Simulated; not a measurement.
One geometry of CH4BClS, SMILES `SCBCl`, several functionals.

```yaml
crystal:
  periodic: [false, false, false]
  atoms:
    - {symbol: S, position_ang: [0.153113, 1.278833, -1.292031]}
    - {symbol: C, position_ang: [-0.375870, 0.072319, -0.052442]}
    - {symbol: B, position_ang: [0.841189, -0.669070, 0.577484]}
    - {symbol: Cl, position_ang: [0.545530, -1.878022, 1.801449]}
    - {symbol: H, position_ang: [-1.065997, 1.726730, -1.631954]}
    - {symbol: H, position_ang: [-1.044939, -0.675726, -0.492089]}
    - {symbol: H, position_ang: [-0.939008, 0.556795, 0.752910]}
    - {symbol: H, position_ang: [1.978080, -0.468858, 0.280775]}
basis:
  gaussian: {orbitals: def2-TZVPP}
hamiltonian: {xc: {name: B97M-V}}
output: {orbitals: {seedname: orbitals}}
```

```sh
$ dft run in.yaml --threads 2 --pin off --events-out ev --progress --plain --max-ram 4352MiB
```

Shortened log:

```
Functional definition: B97M-V
1163 factors; their error is unknown
mean field evaluation 1: about -25127.0022 eV, gradient 5.0e1 eV
mean field evaluation 2: about -25118.2795 eV, gradient 7.3e1 eV
mean field evaluation 4: about -25133.1587 eV, gradient 3.1e0 eV
mean field evaluation 8: about -25133.1610 eV, gradient 4.0e-1 eV
mean field evaluation 16: about -25133.1612 eV, gradient 3.4e-5 eV
mean field -25133.16121235 eV, -923.6266386855 hartree, gradient 3.6e-5 eV, S^2 0.000000; 0 other end points of the search recorded, 0 dependent functions left out
reference -25133.16126789 eV, -923.6266407263 hartree; 24, 24 occupied and 178, 178 virtual orbitals, 1163 factors
Total energy: -25133.16126789 eV, -923.6266407263 hartree
```

Run time 11 s (2 threads of an Intel Xeon Platinum 8259CL on a shared host); peak host memory 0.31 GiB.

The same input with `hamiltonian: {xc: lda}` (abridged; 2.3 s):

```
Functional definition: SPW92
mean field evaluation 16: about -25042.7313 eV, gradient 4.8e-4 eV
mean field -25042.73132588 eV, -920.3034016533 hartree, gradient 8.4e-5 eV, S^2 0.000000
Total energy: -25042.73136166 eV, -920.3034029679 hartree
```

With the line `hamiltonian: {xc: {name: revPBE}, dispersion: d4}` (abridged; 3.3 s):

```
Functional definition: revPBE
mean field evaluation 16: about -25133.9862 eV, gradient 2.4e-5 eV
mean field -25133.98616669 eV, -923.6569551980 hartree, gradient 2.4e-5 eV, S^2 0.000000
Total energy: -25134.50759030 eV, -923.6761171623 hartree
```

The same input with `hamiltonian: {xc: {name: r2SCANh}, dispersion: d4}` (abridged; 7 s):

```
Functional definition: r2SCANh
mean field evaluation 16: about -25135.9333 eV, gradient 4.1e-5 eV
mean field -25135.93334459 eV, -923.7285126660 hartree, gradient 4.1e-5 eV, S^2 0.000000
Total energy: -25135.97651426 eV, -923.7300991222 hartree
```

Changing it to `hamiltonian: {xc: {name: LC-wPBE}}` (abridged; 4.2 s):

```
Functional definition: LC-wPBE
mean field evaluation 16: about -25131.0432 eV, gradient 4.1e-5 eV
mean field -25131.04323984 eV, -923.5488046314 hartree, gradient 4.1e-5 eV, S^2 0.000000
Total energy: -25131.04323985 eV, -923.5488046316 hartree
```

With the line `hamiltonian: {xc: {name: B3LYP}, dispersion: d4}` and forces (abridged; 7.5 s):

```
Functional definition: B3LYP
mean field evaluation 16: about -25139.9151 eV, gradient 8.2e-5 eV
mean field -25139.91505792 eV, -923.8748379320 hartree, gradient 2.8e-5 eV, S^2 0.000000
Total energy: -25140.18812483 eV, -923.8848729560 hartree
Atom 0 force     0.053479     0.219854    -0.222240 eV/Å
Atom 1 force    -0.125994    -0.196850     0.204885 eV/Å
Atom 2 force     0.178883     0.107366    -0.121558 eV/Å
Atom 3 force    -0.014892    -0.148031     0.147984 eV/Å
Atom 4 force     0.006430     0.015518    -0.015839 eV/Å
Atom 5 force     0.022040     0.053483     0.030596 eV/Å
Atom 6 force     0.014601    -0.031455    -0.055070 eV/Å
Atom 7 force    -0.134547    -0.019886     0.031242 eV/Å
Dipole moment:    -0.283275    -0.006502     0.030338 e Å
```

B3LYP takes the VWN-RPA correlation (the form of Gaussian; ORCA's B3LYP/G).
